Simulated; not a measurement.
Reaction (formal exchange of groups at the Si–Ge bond): `C[SiH2][GeH2][SH]` + `[CH2]1[AlH][SiH2]1` → `C[SiH2][SiH]1[CH2][AlH]1` + `[SH][GeH3]`

Program: an electronic-structure code. Geometries: PBE0-D4/def2-TZVP. ΔE: electronic, gas phase. CBS: MP2 limit from def2 TZ/QZ plus the TZ coupled-cluster correction, frozen cores. Functionals use def2-TZVPP. For Ge outer-core shells are correlated without core-valence functions, which leaves a few kJ/mol of doubt a bond. Scalar relativity is left out up to krypton. Each species was taken in one conformer, which may not be the lowest.

```
             level  ΔE (kJ/mol)
            r2SCAN          5.0
SCS-MP2/def2-TZVPP          7.7
    MP2/def2-QZVPP          7.6
    CCSD/CBS(def2)          8.8
```

Problem. What does CCSD(T)/CBS give? (An estimate is asked.)

Solution. Computed: +7.4 kJ/mol. The listed levels differ from it by -2.4, 0.3, 0.2, 1.4 kJ/mol.

Largest T1 diagnostic among the species: 0.013.

CCSD(T)/CBS has its own doubt, a few kJ/mol and more with outer-core shells, so smaller differences from it don't rank the levels.

Wall-clock times of runs on species here (6 to 14 atoms): PBE0-D4/def2-TZVPP single point (4 runs), 1.6 to 5.5 s each; CCSD(T)/def2-TZVPP single point (4 runs), 13 s to 14 min each. They ran on 2 to 4 threads of Arm Neoverse V1 (where recorded). Some hosts were shared, so the times are rough. The program was a development build.
